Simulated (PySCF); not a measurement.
Someone meant to run HF/def2-SVP in PySCF on H3Ga (SMILES [GaH3]), singlet, geometry from GFN2-xTB (such geometries of metal compounds can be far from the true shape).

Here is a job for PySCF.
```python
from pyscf import gto, scf

mol = gto.M(
    atom='''
Ga    0.00000000   -0.00000000    0.00000000
H     0.66218224   -0.42756453    1.35383279
H    -0.30059287    1.51137788
H    -0.36158937   -1.08381336   -1.07180302
''',
    basis='def2-svp',
    verbose=4,
)

mf = scf.RHF(mol)
mf.kernel()
mf.analyze()
```

The log (banner, timings and long lists left out):

```
Traceback (most recent call last):
  File "input.py", line 3, in <module>
  File "site-packages/pyscf/gto/mole.py", line 119, in M
  File "site-packages/pyscf/gto/mole.py", line 2558, in build
  File "site-packages/pyscf/gto/mole.py", line 394, in format_atom
  File "site-packages/pyscf/gto/mole.py", line 394, in <listcomp>
  File "site-packages/pyscf/gto/mole.py", line 372, in str2atm
ValueError: Coordinates error in H    -0.30059287    1.51137788
```

Problem. Diagnose this run.

Solution. The z coordinate of atom 3 was lost. The program stops before any SCF cycle: `ValueError: Coordinates error in H    -0.30059287    1.51137788`. Mend: give three coordinates.
```diff
-H    -0.30059287    1.51137788
+H    -0.30059287    1.51137788   -0.28202977
```
The mended run converges to -1924.71385 Eh.
